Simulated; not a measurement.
```yaml
crystal:
  periodic: [false, false, false]
  atoms:
    - {symbol: C, position_ang: [1.018646, 2.072851, 0.353039]}
    - {symbol: C, position_ang: [1.354637, 1.758480, -0.866066]}
    - {symbol: C, position_ang: [2.325238, 0.830192, -1.520770]}
    - {symbol: C, position_ang: [3.295056, 0.034254, -0.596849]}
    - {symbol: C, position_ang: [2.609035, -0.611264, 0.613691]}
    - {symbol: C, position_ang: [1.380654, -1.460135, 0.273809]}
    - {symbol: C, position_ang: [0.489265, -1.735104, 1.488447]}
    - {symbol: C, position_ang: [-0.873632, -2.366917, 1.156953]}
    - {symbol: C, position_ang: [-1.699170, -1.606703, 0.103790]}
    - {symbol: C, position_ang: [-1.962206, -0.128479, 0.416073]}
    - {symbol: C, position_ang: [-2.623099, 0.619070, -0.761060]}
    - {symbol: C, position_ang: [-2.958321, 2.059210, -0.479167]}
    - {symbol: C, position_ang: [-2.083190, 3.082975, -0.675676]}
    - {symbol: H, position_ang: [0.198299, 2.770562, 0.663241]}
    - {symbol: H, position_ang: [1.756502, 0.098702, -2.145962]}
    - {symbol: H, position_ang: [2.945486, 1.382189, -2.268555]}
    - {symbol: H, position_ang: [3.831754, -0.733023, -1.209807]}
    - {symbol: H, position_ang: [4.075964, 0.731241, -0.218208]}
    - {symbol: H, position_ang: [2.250823, 0.233310, 1.248212]}
    - {symbol: H, position_ang: [3.344869, -1.204200, 1.206583]}
    - {symbol: H, position_ang: [1.666016, -2.415898, -0.228458]}
    - {symbol: H, position_ang: [0.781463, -0.885997, -0.460997]}
    - {symbol: H, position_ang: [1.024895, -2.380125, 2.223102]}
    - {symbol: H, position_ang: [0.325891, -0.761121, 2.000824]}
    - {symbol: H, position_ang: [-0.722200, -3.412979, 0.801536]}
    - {symbol: H, position_ang: [-1.467395, -2.451428, 2.096427]}
    - {symbol: H, position_ang: [-2.669265, -2.135502, -0.047256]}
    - {symbol: H, position_ang: [-1.178836, -1.667681, -0.878390]}
    - {symbol: H, position_ang: [-2.594178, -0.039846, 1.330081]}
    - {symbol: H, position_ang: [-1.007099, 0.397006, 0.636294]}
    - {symbol: H, position_ang: [-1.906863, 0.576410, -1.615002]}
    - {symbol: H, position_ang: [-3.537761, 0.061882, -1.077838]}
    - {symbol: H, position_ang: [-3.947787, 2.262264, -0.023086]}
    - {symbol: H, position_ang: [-2.361549, 4.122486, -0.431309]}
    - {symbol: H, position_ang: [-1.081934, 2.903314, -1.107667]}
basis:
  gaussian: {orbitals: def2-TZVP, initial_orbitals: start.molden}
total_charge: -1
magnetization: {spin_polarized: true, initial_magnetization: 1}
hamiltonian: {xc: pbe0, dispersion: d4}
scf: {omitted_lower_state_checks: [starts]}
output: {orbitals: {seedname: orbitals}}
```

The file start.molden holds the orbitals of an earlier run on this structure, at another level or in another basis.

```sh
$ dft run in.yaml --threads 4 --pin off --events-out ev --progress --plain --max-ram 6963MiB
```

(1) Does this run fit into the memory that it is given?

## Answers

(1) No. It has 535 basis functions, and the program plans for 9 GiB where 7 GiB are given.

The PBE0-D4/def2-TZVP single point behind this (35 atoms in its input) lasted 18 s of wall time on 4 threads of Arm Neoverse V2. The host was shared, so the time is rough. The program was a development build.
